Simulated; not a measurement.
Lr2+, 101 electrons, occupied as [Rn] 5f14 7s1.

All-electron calculation, Dirac Kohn-Sham, PBE, spin-unpolarised, spherical densities, point nucleus. Program: a radial shooting solver on a logarithmic mesh with Libxc functionals.

Energy parts (hartree):
part                        energy
total                  -37784.7831
kinetic                 50253.4876
electron-nucleus      -101217.3477
Hartree                 13774.1058
exchange-correlation     -595.0288

Orbitals (lengths in bohr, moments of r in powers of bohr):
| orbital | occ. | eigenvalue (hartree) | <1/r> | <r^2> |
|---|---|---|---|---|
| 1s1/2 | 2 | -5654.408 | 154.8 | 0.0001856 |
| 2s1/2 | 2 | -1105.018 | 40.21 | 0.002683 |
| 2p1/2 | 2 | -1068.291 | 39.97 | 0.001798 |
| 2p3/2 | 4 | -816.6932 | 26.01 | 0.002953 |
| 3s1/2 | 2 | -288.9121 | 14.34 | 0.01752 |
| 3p1/2 | 2 | -272.4225 | 14.19 | 0.01556 |
| 3p3/2 | 4 | -212.7434 | 10.47 | 0.02157 |
| 3d3/2 | 4 | -188.2535 | 10.38 | 0.01595 |
| 3d5/2 | 6 | -177.1028 | 9.734 | 0.01750 |
| 4s1/2 | 2 | -78.65548 | 6.131 | 0.07953 |
| 4p1/2 | 2 | -71.02780 | 6.000 | 0.07830 |
| 4p3/2 | 4 | -54.61242 | 4.732 | 0.1035 |
| 4d3/2 | 4 | -43.01786 | 4.561 | 0.1000 |
| 4d5/2 | 6 | -40.16684 | 4.333 | 0.1075 |
| 4f5/2 | 6 | -24.88987 | 4.103 | 0.09573 |
| 4f7/2 | 8 | -24.08411 | 4.017 | 0.09914 |
| 5s1/2 | 2 | -18.85199 | 2.793 | 0.3204 |
| 5p1/2 | 2 | -15.66549 | 2.673 | 0.3400 |
| 5p3/2 | 4 | -11.30720 | 2.182 | 0.4502 |
| 5d3/2 | 4 | -6.75817 | 1.964 | 0.5362 |
| 5d5/2 | 6 | -6.12254 | 1.870 | 0.5806 |
| 5f5/2 | 6 | -1.07880 | 1.369 | 1.148 |
| 5f7/2 | 8 | -0.98112 | 1.325 | 1.234 |
| 6s1/2 | 2 | -3.19759 | 1.160 | 1.538 |
| 6p1/2 | 2 | -2.23093 | 1.032 | 1.898 |
| 6p3/2 | 4 | -1.54656 | 0.8200 | 2.788 |
| 7s1/2 | 1 | -0.67102 | 0.4219 | 9.978 |

The highest occupied level is 7s1/2 at -18.259 eV. The density falls to 0.001 e/bohr^3 at r = 4.03 bohr. For comparison, the ionisation energy in NIST's Atomic Spectra Database is 21.80 eV (theoretical). In exact Kohn-Sham theory the highest level is minus the ionisation energy, but local and semilocal functionals leave it too shallow, through self-interaction and a potential that decays too fast; potentials with the right tail come closer. Summed over all electrons, <r^2> = 57.00 bohr^2, which gives a Langevin (diamagnetic) susceptibility term of -45.1 x 10^-6 cm^3/mol.

Beside tabulated values, note that spin-unpolarised runs miss the spin-polarisation part of the exchange energy of open shells.

Time and hardware: the calculation behind this took 0.18 s of wall time on one thread (processor not recorded).
